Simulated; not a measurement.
Results of a calculation; reference values are marked as such.
Question: These are the eigenvalues of the occupied orbitals of an atom or ion with whole-number occupations (eV). Code: a radial shooting solver on a logarithmic mesh with Libxc functionals. Model: scalar-relativistic Kohn-Sham, AM05, spin-polarised, spherical densities, finite nucleus; Fermi nuclear charge, rms radius of each element as measured or else 0.836 A^(1/3) + 0.57 fm.

| orbital | eigenvalue |
|---|---|
| 1s down | -169792.4 |
| 1s up | -169792.4 |
| 2s up | -33837.81 |
| 2s down | -33837.72 |
| 2p up | -26246.30 |
| 2p down | -26246.22 |
| 3s up | -8976.141 |
| 3s down | -8976.104 |
| 3p up | -6935.510 |
| 3p down | -6935.472 |
| 3d up | -5570.337 |
| 3d down | -5570.273 |
| 4s up | -2520.091 |
| 4s down | -2520.017 |
| 4p up | -1858.188 |
| 4p down | -1858.118 |
| 4d up | -1338.320 |
| 4d down | -1338.237 |
| 4f up | -836.7807 |
| 4f down | -836.7032 |
| 5s up | -649.9116 |
| 5s down | -649.7469 |
| 5p up | -432.2666 |
| 5p down | -432.1227 |
| 5d up | -247.4760 |
| 5d down | -247.3261 |
| 6s up | -139.8550 |
| 6s down | -139.0138 |
| 6p up | -85.7408 |
| 6p down | -84.0717 |
| 5f up | -78.2922 |
| 5f down | -77.8778 |
| 6d up | -43.2951 |

Which element is it, and in what charge state? The configuration may be excited. Open shells, if any, are filled with parallel spins first.

Answer: Z = 107, bohrium, charge +4: Bh4+ in [Rn] 5f14 6d3. The list shows which subshells hold electrons but not how many an open one holds; the 1s level, -6239.8 hartree, gives Z - s = 111.7 by -(Z - s)^2/2, which with screening and relativity narrows Z to a few neighbours, and the depths of the outer levels then fix element, charge and occupations together.

The calculation behind this took 0.49 s on one thread (processor not recorded).
